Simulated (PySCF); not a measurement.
H3BeClOSi (SMILES [SiH3][O][Be][Cl]), singlet, at a GFN2-xTB geometry (such geometries of metal compounds can be far from the true shape).

Input for PySCF:
```python
from pyscf import gto, scf, dft, solvent

mol = gto.Mole()
mol.atom = '''
    Be    0.30847472    0.20797526    0.63534755
    Cl    1.29004565    0.61000828    2.04723041
    O    -0.38228865   -0.16292332   -0.51863297
    Si   -1.14950375   -0.56510524   -1.89277619
    H    -2.55050959   -0.76287827   -1.52588541
    H    -0.51198674   -1.79002550   -2.37296359
    H    -0.95081698    0.56572173   -2.79752796
'''
mol.basis = 'def2-svp'
mol.verbose = 4
mol.build()

mf = dft.RKS(mol)
mf.xc = 'pbe'
mf = mf.PCM()
mf.with_solvent.method = 'IEF-PCM'
mf.with_solvent.eps = 8.93
mf.kernel()
mf.analyze()
```

Task: What does this run give for the nuclear repulsion energy, HOMO-LUMO gap, number of basis functions, dipole moment?

Result: 
```
Property                         Value
-------------------------  -----------
nuclear repulsion energy   155.6980 Eh
HOMO-LUMO gap                  6.51 eV
number of basis functions           74
dipole moment                   1.61 D
```

Task: Roughly what does it cost on one core?

Result: very roughly 16 core-seconds.
